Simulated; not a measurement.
`C#CC([SiH3])[SiH3]` + `CO[Si](O)(O)O` → `CO[Si](O)(O)O[SiH3]` + `C#CC[SiH3]`  (ligand exchange at the Si–C bond)

Isolated molecules relaxed with PBE0-D4/def2-TZVP; ΔE leaves out vibrations. CBS: MP2 limit from def2 TZ/QZ plus the TZ coupled-cluster correction, frozen cores. Functionals use def2-TZVPP. B3LYP here is the variant with VWN-RPA as its local correlation; programs differ in this. Each species was taken in one conformer, which may not be the lowest.

| level | ΔE (kJ/mol) |
| --- | --- |
| PBE0 | -100.1 |
| B3LYP | -115.4 |
| CCSD/def2-TZVPP | -111.3 |
| HF/def2-QZVPP | -138.3 |

(1) What does CCSD(T)/CBS give? (Best estimate.)

Largest T1 diagnostic among the species: 0.012.

Results:

(1) Computed: -106.2 kJ/mol. The listed levels differ from it by 6.1, -9.2, -5.1, -32.1 kJ/mol.

From PBE to PBE0 (25 % exact exchange), in def2-TZVPP and without D4, ΔE moves by −5.7 kJ/mol. The D4 term adds +4.4 kJ/mol with B3LYP and +2.0 kJ/mol with PBE0; it sums over pairs of atoms, weighted by their polarisabilities, and B3LYP, whose exchange is more repulsive, gets the larger term. In def2-TZVPP, CCSD(T) changes the Hartree–Fock value by +29.8 kJ/mol (the triples alone add +4.7 kJ/mol) and MP2 changes it by +32.9 kJ/mol.

CCSD(T)/CBS has its own doubt, a few kJ/mol and more with outer-core shells, so smaller differences from it don't rank the levels.

Wall times of runs on species here (10 to 15 atoms): PBE0-D4/def2-TZVPP single point (4 runs), 2.4 to 4.1 s each on 2 to 4 threads, plus one NVIDIA H100 GPU for one of the runs; PBE0-D4/def2-TZVP vibrational analysis (2 runs), 1.9 to 3.2 min each on 2 to 4 threads. They ran on various AMD EPYC and Arm Neoverse processors. The hosts and some GPUs were shared, so the times are rough. The program was a development build.
